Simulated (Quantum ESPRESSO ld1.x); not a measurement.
Results of a calculation; reference values are marked as such.
Species: Ag2+. Configuration: [Kr] 4d7 5s2 (not the ground configuration). Code: ld1.x of Quantum ESPRESSO 7.5. Model: Dirac Kohn-Sham, PBEsol, spin-unpolarised, spherical densities, point nucleus; open shells fill j = l - 1/2 first.

Unscreened Slater integrals over Kohn-Sham orbitals (eV). Large and small components are both included.

| integral | value |
|---|---|
| F0(5s1/2,5s1/2) | 10.331 |
| F0(5s1/2,4d5/2) | 12.479 |
| G2(5s1/2,4d5/2) | 1.9908 |
| F0(5s1/2,4d3/2) | 12.501 |
| G2(5s1/2,4d3/2) | 1.9364 |
| F0(5s1/2,4p3/2) | 12.874 |
| G1(5s1/2,4p3/2) | 0.92822 |
| F0(4d5/2,4d5/2) | 19.890 |
| F2(4d5/2,4d5/2) | 9.9813 |
| F4(4d5/2,4d5/2) | 6.5571 |
| F0(4d5/2,4d3/2) | 19.997 |
| F2(4d5/2,4d3/2) | 10.034 |
| G2(4d5/2,4d3/2) | 10.028 |
| G4(4d5/2,4d3/2) | 6.5890 |
| F0(4d5/2,4p3/2) | 21.933 |
| F2(4d5/2,4p3/2) | 10.946 |
| G1(4d5/2,4p3/2) | 13.839 |
| G3(4d5/2,4p3/2) | 8.4940 |
| F0(4d3/2,4d3/2) | 20.105 |
| F2(4d3/2,4d3/2) | 10.089 |
| F0(4d3/2,4p3/2) | 22.076 |
| F2(4d3/2,4p3/2) | 11.048 |
| G1(4d3/2,4p3/2) | 13.994 |
| G3(4d3/2,4p3/2) | 8.5934 |
| F0(4p3/2,4p3/2) | 24.731 |
| F2(4p3/2,4p3/2) | 12.978 |

Timing: the run behind this needed 0.72 s of wall time on one thread (processor not recorded).
